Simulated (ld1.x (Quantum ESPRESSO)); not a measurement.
# Scattering properties, PAW potential for Eu (Z = 63)

ld1.x (Quantum ESPRESSO) 7.5 input, shortened:

```
&input
   title='Eu', zed=63., rel=1, dft='PZ', iswitch=3,
   config='[Xe] 4f6 5d1 6s2 6p0'
 /
 &inputp
   pseudotype=3, lpaw=.true., tm=.true., lloc=-2, rcloc=3.20,
   nlcc=.true., rcore=1.30,
   which_augfun='BESSEL', rmatch_augfun=1.65
 /
6
5S  1  0   2.00   0.00  1.75  2.10  0.0
6S  2  0   2.00   0.00  1.75  2.10  0.0
5P  2  1   6.00   0.00  2.15  2.75  0.0
6P  3  1   0.00   0.00  2.15  2.75  0.0
5D  3  2   1.00   0.00  3.30  4.20  0.0
5D  3  2   0.00   4.70  3.30  4.20  0.0
 &test
   configts(1)='5s2 5p6 5d1 6s2 6p0'
 /
```

The phase is arctan(r·u′/u) with u = r·R(r), unwrapped; energies in Ry, scanned from -6 to 5 Ry. A pole is an energy at which the radial function vanishes at the test radius. The pseudo phase is shifted by a multiple of π to meet the all-electron one at the reference energy, and phase errors are pseudo minus all-electron; the curves can meet again beyond the range given. Levels narrower than the energy grid can be missing from the lists of poles.

| channel | radius (bohr) | reference energy (Ry) | poles, all-electron | poles, pseudo | unbroken range about the reference energy with phases within 0.05 rad | phase error 1 Ry above the reference energy (rad) |
| --- | --- | --- | --- | --- | --- | --- |
| s | 4.54 | -0.31 | 0.11, 2.87 | 0.11, 2.87 | below 4.5 | +0.000 |
| p | 4.54 | -0.10 | 0.68, 3.64 | 0.68, 3.60 | the whole range | -0.000 |
| d | 4.54 | -0.21 | -0.09, 1.82 | -0.07, 4.44 | -0.2 to 0.0 | +1.786 |

Phases in the d channel:

| E (Ry) | all-electron | pseudo |
| --- | --- | --- |
| -6.00 | 1.480 | 1.481 |
| -5.74 | 1.478 | 1.479 |
| -5.48 | 1.476 | 1.477 |
| -5.22 | 1.474 | 1.474 |
| -4.96 | 1.471 | 1.472 |
| -4.70 | 1.468 | 1.469 |
| -4.44 | 1.465 | 1.466 |
| -4.18 | 1.462 | 1.463 |
| -3.92 | 1.458 | 1.460 |
| -3.66 | 1.454 | 1.456 |
| -3.40 | 1.450 | 1.452 |
| -3.14 | 1.445 | 1.447 |
| -2.88 | 1.439 | 1.442 |
| -2.62 | 1.433 | 1.436 |
| -2.36 | 1.425 | 1.429 |
| -2.10 | 1.416 | 1.421 |
| -1.84 | 1.405 | 1.411 |
| -1.58 | 1.390 | 1.399 |
| -1.32 | 1.372 | 1.383 |
| -1.06 | 1.345 | 1.362 |
| -0.80 | 1.301 | 1.326 |
| -0.54 | 1.203 | 1.245 |
| -0.28 | 0.286 | 0.391 |
| -0.02 | -1.670 | -1.617 |
| 0.24 | -1.877 | -1.738 |
| 0.50 | -2.206 | -1.808 |
| 0.76 | -3.476 | -1.883 |
| 1.02 | -4.342 | -1.993 |
| 1.28 | -4.556 | -2.194 |
| 1.54 | -4.650 | -2.647 |
| 1.80 | -4.709 | -3.492 |
| 2.06 | -4.757 | -4.076 |
| 2.32 | -4.806 | -4.326 |
| 2.58 | -4.871 | -4.450 |
| 2.84 | -4.987 | -4.522 |
| 3.10 | -5.351 | -4.570 |
| 3.36 | -6.936 | -4.604 |
| 3.62 | -7.539 | -4.630 |
| 3.88 | -7.686 | -4.652 |
| 4.14 | -7.753 | -4.671 |
| 4.40 | -7.793 | -4.699 |
| 4.66 | -7.822 | -7.821 |
| 4.92 | -7.845 | -7.840 |

The calculation behind this took 2.4 s on one thread (processor not recorded).
